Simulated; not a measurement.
```yaml
crystal:
  periodic: [false, false, false]
  atoms:
    - {symbol: B, position_ang: [-1.759978, -0.489631, 0.461688]}
    - {symbol: C, position_ang: [-0.817741, -0.828064, -0.538959]}
    - {symbol: B, position_ang: [0.375202, -0.168088, 0.015279]}
    - {symbol: N, position_ang: [0.916501, -0.643217, 1.075223]}
    - {symbol: Si, position_ang: [1.079979, 1.368935, -0.759730]}
    - {symbol: H, position_ang: [-2.292540, 0.475700, 0.441386]}
    - {symbol: H, position_ang: [-1.917328, -1.151879, 1.330808]}
    - {symbol: H, position_ang: [-1.019223, -0.446217, -1.445193]}
    - {symbol: H, position_ang: [-0.631964, -1.815353, -0.600151]}
    - {symbol: H, position_ang: [1.671061, -0.278502, 1.468071]}
    - {symbol: H, position_ang: [0.597419, -1.395288, 1.515429]}
    - {symbol: H, position_ang: [2.146850, 1.873436, -0.055659]}
    - {symbol: H, position_ang: [0.129635, 2.354606, -0.843641]}
    - {symbol: H, position_ang: [1.510349, 1.116514, -2.038056]}
basis:
  gaussian: {orbitals: cc-pVTZ}
hamiltonian: {xc: {name: M06-2X}}
accuracy: high
scf: {lower_state_search: full}
output: {forces: true}
```

```sh
$ dft run in.yaml --threads 4 --pin off --events-out ev --progress --plain --max-ram 10444MiB
```

It prints (some lines left out):

```
Error: YAML parse error: error: line 20 column 19: hamiltonian.xc: no functional is named "M06-2X"; the names, which are not case-sensitive, are SVWN5, SPW92, PBE, PBE0, PBEsol, revPBE, revPBE0, RPBE, rPW86-PBE, HSE06, wPBEh, LC-wPBE, HISS, HF, BLYP, B3LYP, B3LYP5, BHLYP, CAM-B3LYP, r2SCAN, r2SCANh, r2SCAN0, r2SCAN50, B97, wB97, wB97X, wB97X-V, B97M-V, wB97M-V, B2PLYP, B2GP-PLYP, PBE0-DH, PBE-QIDH
18 | basis:
19 |   gaussian: {orbitals: cc-pVTZ}
20 | hamiltonian: {xc: {name: M06-2X}}
21 | accuracy: high
22 | scf: {lower_state_search: full}
```

In this input the method's name isn't one that the program takes here. The input was rejected before any iteration.
